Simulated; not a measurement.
One change: `C=[C](N)[AlH2]` becomes `C=[C]([AlH2])[SiH2]O`.

PBE0-D4/def2-TZVP geometries, multiplicity 1. Each molecule was computed in one conformer, which needn't be the lowest.

| property | `C=[C](N)[AlH2]` |
| --- | --- |
| LUMO energy (ωB97M-V/def2-TZVPP) / eV | 0.16 |
| LUMO energy (B3LYP/def2-TZVPP) / eV | -1.68 |
| size of the dipole moment (ωB97M-V/def2-TZVPP) / D | 1.56 |
| HOMO–LUMO gap (PBE0/def2-TZVPP) / eV | 4.63 |
| HOMO–LUMO gap (PBE/def2-TZVPP) / eV | 2.79 |
| zero-point energy (PBE0-D4/def2-TZVP) / kJ/mol | 189.1 |

Q: What does the change do to each property? (An estimate is asked.)

A: The calculation gave: 
```tsv
property	`C=[C]([AlH2])[SiH2]O`	shift
LUMO energy (ωB97M-V/def2-TZVPP) / eV	0.02	-0.14
LUMO energy (B3LYP/def2-TZVPP) / eV	-1.93	-0.25
size of the dipole moment (ωB97M-V/def2-TZVPP) / D	0.95	-0.61
HOMO–LUMO gap (PBE0/def2-TZVPP) / eV	5.86	1.23
HOMO–LUMO gap (PBE/def2-TZVPP) / eV	3.78	0.99
zero-point energy (PBE0-D4/def2-TZVP) / kJ/mol	201.8	12.7
```

With PBE0 the HOMO falls by 1.49 eV and the LUMO falls by 0.25 eV, so the gap widens by about 1.24 eV. PBE moves the HOMO by -1.37 eV and ωB97M-V by -1.47 eV. The zero-point energy changes by 12.7 kJ/mol with +6 modes. Dipoles are sizes alone; their direction can turn.

B3LYP here is the variant with VWN-RPA as its local correlation; programs differ in this.

Positive LUMOs are unbound, so they and the gaps depend on the basis.

Wall times of runs on species here (10 to 12 atoms): PBE0-D4/def2-TZVPP single point (2 runs), 3.4 to 3.5 s each; B97M-V/def2-TZVPP single point (2 runs), 11 to 12 s each; PBE0-D4/def2-TZVP relaxation (2 runs), 33 s to 2.8 min each; PBE0-D4/def2-TZVP vibrational analysis (2 runs), 2.6 to 2.9 min each. They ran on 2 to 4 threads of Arm Neoverse V1 (where recorded). Some hosts were shared, so the times are rough. The program was a development build.
